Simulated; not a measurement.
Minus the highest occupied eigenvalue as an estimate of the ionisation energy, Te to Te19+. The LB94 potential has the -1/r tail that LDA and GGA lack but no energy functional. All-electron calculation, non-relativistic Kohn-Sham, LB94 model potential, spin-polarised, spherical densities, point nucleus; open shells are filled with parallel spins first (spin-orbit coupling, left out, can overturn this in heavy ions); relativity is left out, which matters for an element this heavy. Program: a radial shooting solver on a logarithmic mesh with Libxc functionals.

species	configuration	HOMO	-e(HOMO) (eV)	<r> (bohr)	IE, NIST (eV)	kind
Te	[Kr] 4d10 5s2 5p4	5p down	10.129	2.58	9.010	exp.
Te+	[Kr] 4d10 5s2 5p3	5p up	18.819	2.47	18.6	exp.
Te2+	[Kr] 4d10 5s2 5p2	5p up	27.953	2.33	27.84	exp.
Te3+	[Kr] 4d10 5s2 5p1	5p up	37.897	2.21	37.416	exp.
Te4+	[Kr] 4d10 5s2	5s	59.407	1.89	59	exp.
Te5+	[Kr] 4d10 5s1	5s up	71.901	1.83	69	theory
Te6+	[Kr] 4d10	4d	125.76	0.944	124.2	exp.
Te7+	[Kr] 4d9	4d down	147.84	0.922	143	theory
Te8+	[Kr] 4d8	4d down	170.78	0.901	167	theory
Te9+	[Kr] 4d7	4d down	194.55	0.881	191	theory
Te10+	[Kr] 4d6	4d down	219.14	0.863	215	theory
Te11+	[Kr] 4d5	4d up	247.80	0.848	245	theory
Te12+	[Kr] 4d4	4d up	273.96	0.832	272	theory
Te13+	[Kr] 4d3	4d up	300.85	0.817	299	theory
Te14+	[Kr] 4d2	4d up	328.43	0.802	328	theory
Te15+	[Kr] 4d1	4d up	356.73	0.788	354	theory
Te16+	[Kr]	4p	460.97	0.746	461	theory
Te17+	[Ar] 3d10 4s2 4p5	4p down	491.45	0.736	491	theory
Te18+	[Ar] 3d10 4s2 4p4	4p down	522.51	0.726	522	theory
Te19+	[Ar] 3d10 4s2 4p3	4p up	556.82	0.721	555	theory

Reference values: NIST Atomic Spectra Database (exp. = measured, semi-emp. = semi-empirical, theory = theoretical value adopted there). Relativity is left out here, which matters for elements this heavy. Open shells are spherical and high-spin; term and fine-structure splittings are not resolved.

Cost: 20 timed runs behind this took 0.15 to 4 s of wall time each (median 0.17 s), on one thread (processor not recorded).
